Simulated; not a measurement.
Start from `O[Si]1(F)C[Se]1` and change one atom or group to get `O[SiH]1C[Se]1`.

PBE0-D4/def2-TZVP geometries, multiplicity 1. Each molecule was computed in one conformer, which needn't be the lowest.

Scalar relativity is left out up to krypton.

| property | `O[Si]1(F)C[Se]1` |
| --- | --- |
| LUMO energy (PBE0/def2-TZVPP) / eV | -0.80 |
| size of the dipole moment (B3LYP/def2-TZVPP) / D | 1.50 |
| LUMO energy (ωB97M-V/def2-TZVPP) / eV | 1.11 |
| size of the dipole moment (ωB97M-V/def2-TZVPP) / D | 1.57 |
| HOMO–LUMO gap (PBE/def2-TZVPP) / eV | 3.99 |
| HOMO–LUMO gap (PBE0/def2-TZVPP) / eV | 6.06 |

(1) What does the change do to each property? (Best estimate.)

Answers

(1) The program gave:
```csv
property,`O[SiH]1C[Se]1`,shift
LUMO energy (PBE0/def2-TZVPP) / eV,-0.32,0.48
size of the dipole moment (B3LYP/def2-TZVPP) / D,1.90,0.40
LUMO energy (ωB97M-V/def2-TZVPP) / eV,1.52,0.41
size of the dipole moment (ωB97M-V/def2-TZVPP) / D,1.99,0.42
HOMO–LUMO gap (PBE/def2-TZVPP) / eV,4.24,0.25
HOMO–LUMO gap (PBE0/def2-TZVPP) / eV,6.28,0.22
```

With PBE0 the HOMO rises by 0.26 eV and the LUMO rises by 0.48 eV, so the gap widens by about 0.22 eV. PBE moves the HOMO by 0.23 eV and ωB97M-V by 0.27 eV. Dipoles are sizes alone; their direction can turn.

B3LYP here is the variant with VWN-RPA as its local correlation; programs differ in this.

Spin–orbit coupling is left out; it splits and shifts lone-pair levels of the heavy atoms by tenths of an eV.

Positive LUMOs are unbound, so they and the gaps depend on the basis.

Wall-clock times of runs on species here (8 atoms): PBE0-D4/def2-TZVPP single point (2 runs), 2.5 to 3.3 s each; B97M-V/def2-TZVPP single point, 7.5 s; wB97M-V/def2-TZVPP single point (2 runs), 9 to 13 s each; PBE0-D4/def2-TZVP relaxation (2 runs), 25 to 69 s each; PBE0-D4/def2-TZVP vibrational analysis, 93 s. They ran on 4 threads of Arm Neoverse V1. The hosts were shared, so the times are rough. The program was a development build.
